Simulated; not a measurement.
Results of a calculation; reference values are marked as such.
Md3+, 98 electrons, occupied as [Rn] 5f11.5 7p0.5 (fractional occupations, a model configuration).

Code: a radial shooting solver on a logarithmic mesh with Libxc functionals. Model: scalar-relativistic Kohn-Sham, r2SCAN, spin-polarised, spherical densities, finite nucleus; open shells are filled with parallel spins first (spin-orbit coupling, left out, can overturn this in heavy ions); meta-GGA in the generalised Kohn-Sham scheme; Fermi nuclear charge, rms radius 5.89 fm (estimated from 0.836 A^(1/3) + 0.57 fm).

Energy parts (hartree):
part                       energy
total                 -35610.6499
kinetic                43758.2106
electron-nucleus      -91763.4481
Hartree                12954.3508
exchange-correlation    -559.7633

Orbitals (lengths in bohr, moments of r in powers of bohr; <r^-3> diverges for s and p1/2; r(max) is where P^2 peaks; r(90%) holds 90 % of the orbital's charge):
1s up: occ. 1; eigenvalue (hartree) -5380.112; <1/r> 146.7; r(90%) 0.0221; r(max) 0.006774
1s down: occ. 1; eigenvalue (hartree) -5380.112; <1/r> 146.7; r(90%) 0.0221; r(max) 0.006774
2s up: occ. 1; eigenvalue (hartree) -1046.444; <1/r> 34.68; r(90%) 0.0777; r(max) 0.04153
2s down: occ. 1; eigenvalue (hartree) -1046.444; <1/r> 34.68; r(90%) 0.0777; r(max) 0.04153
2p up: occ. 3; eigenvalue (hartree) -837.2837; <1/r> 27.27; r(90%) 0.0779; <r^-3> 71500; r(max) 0.03659
2p down: occ. 3; eigenvalue (hartree) -837.2833; <1/r> 27.27; r(90%) 0.0779; <r^-3> 71500; r(max) 0.03659
3s up: occ. 1; eigenvalue (hartree) -273.4203; <1/r> 12.65; r(90%) 0.188; r(max) 0.1184
3s down: occ. 1; eigenvalue (hartree) -273.3992; <1/r> 12.66; r(90%) 0.188; r(max) 0.1184
3p up: occ. 3; eigenvalue (hartree) -216.4147; <1/r> 10.61; r(90%) 0.202; <r^-3> 18040; r(max) 0.1236
3p down: occ. 3; eigenvalue (hartree) -216.3920; <1/r> 10.61; r(90%) 0.202; <r^-3> 18040; r(max) 0.1236
3d up: occ. 5; eigenvalue (hartree) -173.8239; <1/r> 9.710; r(90%) 0.190; <r^-3> 1816; r(max) 0.1017
3d down: occ. 5; eigenvalue (hartree) -173.8064; <1/r> 9.710; r(90%) 0.190; <r^-3> 1816; r(max) 0.1017
4s up: occ. 1; eigenvalue (hartree) -74.54646; <1/r> 5.542; r(90%) 0.392; r(max) 0.2626
4s down: occ. 1; eigenvalue (hartree) -74.53691; <1/r> 5.541; r(90%) 0.392; r(max) 0.2626
4p up: occ. 3; eigenvalue (hartree) -55.95144; <1/r> 4.748; r(90%) 0.432; <r^-3> 4986; r(max) 0.2851
4p down: occ. 3; eigenvalue (hartree) -55.94593; <1/r> 4.747; r(90%) 0.432; <r^-3> 4984; r(max) 0.2852
4d up: occ. 5; eigenvalue (hartree) -39.63887; <1/r> 4.276; r(90%) 0.457; <r^-3> 466.4; r(max) 0.2877
4d down: occ. 5; eigenvalue (hartree) -39.63147; <1/r> 4.276; r(90%) 0.457; <r^-3> 466.2; r(max) 0.2877
4f up: occ. 7; eigenvalue (hartree) -23.27909; <1/r> 3.932; r(90%) 0.459; <r^-3> 107.6; r(max) 0.2462
4f down: occ. 7; eigenvalue (hartree) -23.26200; <1/r> 3.932; r(90%) 0.459; <r^-3> 107.6; r(max) 0.2462
5s up: occ. 1; eigenvalue (hartree) -18.24742; <1/r> 2.555; r(90%) 0.785; r(max) 0.5347
5s down: occ. 1; eigenvalue (hartree) -18.19255; <1/r> 2.560; r(90%) 0.784; r(max) 0.5342
5p up: occ. 3; eigenvalue (hartree) -12.30941; <1/r> 2.169; r(90%) 0.897; <r^-3> 1278; r(max) 0.5989
5p down: occ. 3; eigenvalue (hartree) -12.23468; <1/r> 2.173; r(90%) 0.896; <r^-3> 1285; r(max) 0.5982
5d up: occ. 5; eigenvalue (hartree) -6.68100; <1/r> 1.830; r(90%) 1.06; <r^-3> 101.7; r(max) 0.6657
5d down: occ. 5; eigenvalue (hartree) -6.59459; <1/r> 1.833; r(90%) 1.05; <r^-3> 102.2; r(max) 0.6647
5f up: occ. 7; eigenvalue (hartree) -1.51716; <1/r> 1.307; r(90%) 1.58; <r^-3> 13.39; r(max) 0.7947
5f down: occ. 4.5; eigenvalue (hartree) -1.43711; <1/r> 1.299; r(90%) 1.61; <r^-3> 13.25; r(max) 0.7953
6s up: occ. 1; eigenvalue (hartree) -3.59414; <1/r> 1.103; r(90%) 1.72; r(max) 1.113
6s down: occ. 1; eigenvalue (hartree) -3.53287; <1/r> 1.094; r(90%) 1.73; r(max) 1.116
6p up: occ. 3; eigenvalue (hartree) -2.14999; <1/r> 0.8631; r(90%) 2.15; <r^-3> 211.3; r(max) 1.342
6p down: occ. 3; eigenvalue (hartree) -2.11278; <1/r> 0.8548; r(90%) 2.16; <r^-3> 205.6; r(max) 1.349
6d up: occ. 0; eigenvalue (hartree) -0.94230; <1/r> 0.5720; r(90%) 3.31; <r^-3> 9.046; r(max) 1.835
6d down: occ. 0; eigenvalue (hartree) -0.91186; <1/r> 0.5769; r(90%) 3.26; <r^-3> 9.191; r(max) 1.835
7s up: occ. 0; eigenvalue (hartree) -0.95865; <1/r> 0.4347; r(90%) 4.13; r(max) 2.649
7s down: occ. 0; eigenvalue (hartree) -0.91213; <1/r> 0.4461; r(90%) 4.06; r(max) 2.616
7p up: occ. 0.5; eigenvalue (hartree) -0.68628; <1/r> 0.3372; r(90%) 5.15; <r^-3> 30.53; r(max) 3.399

The highest occupied level is 7p up at -18.675 eV. The configuration is held as typed, so some empty levels lie below it. The density falls to 0.001 e/bohr^3 at r = 3.90 bohr.

Run time: the run behind this took 0.79 s of wall time on one thread (processor not recorded).
